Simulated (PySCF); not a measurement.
One molecule, a ladder of functionals, a line

Molecule: `[SiH2]1[C@@](Cl)(Br)C1`, C₂H₄BrClSi.

Atom-mapped SMILES (the numbers label the heavy atoms): `[Cl:1][C@:2]1([Br:3])[CH2:4][SiH2:5]1`; H(Xn) means a hydrogen on atom n. Ha(C4), Ha(Si5) are pro-R; Hb(C4), Hb(Si5) are pro-S.

GIAO shieldings (ppm, equivalent atoms averaged) in PySCF 2.14 on the PBE0-D3(BJ)/def2-SVP geometry, basis pcSseg-2, gas phase, non-relativistic:

| functional | exact exchange (%) | σ(Cl1) | σ(C2) | σ(C4) | σ(Br3) |
| --- | --- | --- | --- | --- | --- |
| BLYP | 0 | 585.2 | 94.1 | 147.7 | 1684.0 |
| BP86 | 0 | 601.4 | 99.8 | 152.5 | 1725.7 |
| PBE | 0 | 604.1 | 100.9 | 153.0 | 1733.3 |
| B3LYP | 20 | 621.9 | 105.0 | 153.7 | 1776.2 |
| mPW1PW91 | 25 | 647.6 | 112.8 | 159.2 | 1840.6 |
| BHandHLYP | 50 | 667.9 | 119.4 | 161.2 | 1898.8 |
| HF | 100 | 737.2 | 141.0 | 172.7 | 2090.2 |

Task: Fit each shielding as a line in the percentage of exact exchange.

Result: σ(Cl1) = 598.8 + 1.40 x (rms 7.9 ppm); σ(C2) = 98.5 + 0.43 x (rms 2.5 ppm); σ(C4) = 151.1 + 0.22 x (rms 2.0 ppm); σ(Br3) = 1716.8 + 3.75 x (rms 19.3 ppm). The functionals also differ in their semilocal parts, which the line can't hold; Hartree–Fock has no correlation at all.

Task: What does the line predict for PBE0 (25 %), and what does the run give?

Result: σ(Cl1): 633.8 predicted, 648.4 computed; σ(C2): 109.2 predicted, 113.9 computed; σ(C4): 156.6 predicted, 159.8 computed; σ(Br3): 1810.5 predicted, 1844.8 computed ppm.

Time and hardware: 8 timed runs behind this (inputs of 9 atoms) took 31 to 53 s of wall time each (median 44 s), on one thread of Arm Neoverse V1. For example: HF/pcSseg-2 NMR shielding, 31 s; BHandHLYP/pcSseg-2 NMR shielding, 41 s; PBE0/pcSseg-2 NMR shielding, 44 s; mPW1PW91/pcSseg-2 NMR shielding, 45 s; BLYP/pcSseg-2 NMR shielding, 52 s; PBE/pcSseg-2 NMR shielding, 53 s. Each time covers all that its run computed. The hosts were shared with other jobs.
